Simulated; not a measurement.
Values are calculated unless marked as measured or tabulated.
Bk XV, 83 electrons, occupied as [Hg] 5f2 6p1 (the NIST ground configuration).

Code: a radial shooting solver on a logarithmic mesh with Libxc functionals. Model: non-relativistic Kohn-Sham, LB94 model potential, spin-polarised, spherical densities, point nucleus; open shells are filled with parallel spins first (spin-orbit coupling, left out, can overturn this in heavy ions); relativity is left out, which matters for an element this heavy.

Energy parts (eV):
| part | energy |
|---|---|
| kinetic | 791632.87 |
| electron-nucleus | -1855268.97 |
| Hartree | 285823.25 |
(The LB94 potential has no energy functional, so no total or exchange-correlation energy is given.)

Orbitals (lengths in bohr, moments of r in powers of bohr; <r^-3> diverges for s and p1/2; r(max) is where P^2 peaks):
orbital  occ.  eigenvalue (eV)   <1/r>  <r^-3>   r(max)      <r^2>
1s up       1        -112649.1   96.48       -  0.01035  0.0003239
1s down     1        -112649.1   96.48       -  0.01035  0.0003239
2s up       1        -19990.53   22.93       -  0.05588   0.004951
2s down     1        -19990.51   22.93       -  0.05588   0.004951
2p up       3        -19393.29   23.00   33330  0.04321   0.003628
2p down     3        -19393.23   23.00   33330  0.04321   0.003628
3s up       1        -5336.455   9.077       -   0.1505    0.02955
3s down     1        -5336.155   9.077       -   0.1505    0.02955
3p up       3        -5038.714   9.050    7636   0.1408    0.02687
3p down     3        -5038.449   9.051    7637   0.1408    0.02687
3d up       5        -4480.138   9.010    1399   0.1094    0.02022
3d down     5        -4479.980   9.010    1399   0.1094    0.02022
4s up       1        -1585.232   4.148       -   0.3263     0.1304
4s down     1        -1585.097   4.147       -   0.3263     0.1304
4p up       3        -1444.536   4.079    2016   0.3224     0.1300
4p down     3        -1444.386   4.078    2014   0.3225     0.1300
4d up       5        -1181.117   3.943   343.0   0.3090     0.1270
4d down     5        -1180.925   3.942   342.7   0.3091     0.1270
4f up       7        -814.6050   3.737   91.73   0.2583     0.1148
4f down     7        -814.3107   3.736   91.68   0.2584     0.1149
5s up       1        -545.3916   1.999       -   0.6558     0.5178
5s down     1        -544.8586   2.000       -   0.6555     0.5175
5p up       3        -488.0418   1.919   533.2   0.6716     0.5531
5p down     3        -487.4904   1.921   534.3   0.6714     0.5528
5d up       5        -385.6332   1.751   80.02   0.7080     0.6428
5d down     5        -385.0577   1.752   80.19   0.7079     0.6424
5f up       2        -259.7907   1.452   15.85   0.7922     0.8845
5f down     0        -259.1649   1.454   15.91   0.7922     0.8821
6s up       1        -255.1752   1.040       -    1.260      1.812
6s down     1        -254.2413   1.044       -    1.257      1.804
6p up       1        -232.6419  0.9881   162.6    1.321      2.001
6p down     0        -231.6119  0.9915   164.2    1.318      1.993

The highest occupied level is 6p up at -232.64 eV. The configuration is held as typed, so some empty levels lie below it. The spin density at the nucleus is -1.888 e/bohr^3 (1s -0.206, 2s 0.213, 3s -0.639, 4s 1.510, 5s -1.117, 6s -1.648). For comparison, the ionisation energy in NIST's Atomic Spectra Database is 259 eV (theoretical). In exact Kohn-Sham theory the highest level is minus the ionisation energy, but local and semilocal functionals leave it too shallow, through self-interaction and a potential that decays too fast; potentials with the right tail come closer. Summed over all electrons, <r^2> = 22.54 bohr^2, which gives a Langevin (diamagnetic) susceptibility term of -17.9 x 10^-6 cm^3/mol. The density falls to 0.001 e/bohr^3 at r = 2.45 bohr. The electron density at the nucleus is 6.603e+05 e/bohr^3. Spin moment in Bohr magnetons: 3.

Time and hardware: the run behind this needed 0.32 s on one thread (processor not recorded).
